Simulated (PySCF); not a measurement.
CH$_{2}$N, charge -1, singlet, geometry from GFN2-xTB (a state made from the parent by changing its charge). Base run: HF/def2-SVP in PySCF.

Geometry (Å):
```xyz
4

C     -0.4518     0.1009     0.0179
N      0.7207    -0.1610    -0.0286
H     -1.3714    -0.6635     0.0925
H     -0.9622     1.1848     0.0000
```
Charge -1, spin multiplicity 1.
All else is at PySCF's defaults.
Base energy -93.29590 Eh.

The base run was repeated with changes; each row names its change, and settings that it needs were set with it.

| change | ΔE vs base (mEh) | SCF cycles |
|---|---|---|
| base | 0.000 | 10 |
| level_shift = 1.0 (with mf.max_cycle = 100) | 0.000 | 22 |
| conv_tol_grad = 1e-7 | 0.000 | 12 |
| level_shift = 0.3 (with mf.max_cycle = 100) | 0.000 | 13 |
| init_guess = huckel | 0.000 | 11 |
| diis_space = 20 | 0.000 | 10 |
| conv_tol = 1e-12 | 0.000 | 12 |
| diis = off; damp = 0.6 (with mf.diis_start_cycle = 200; with mf.max_cycle = 150) | 0.000 | 44 |
| DIIS = EDIIS | 0.000 | 48 |
| DIIS = ADIIS | 0.000 | 20 |
| solver = newton | 0.000 | - |
| damp = 0.5; diis_start_cycle = 5 | 0.000 | 12 |
| init_guess = mod_huckel | 0.000 | 11 |
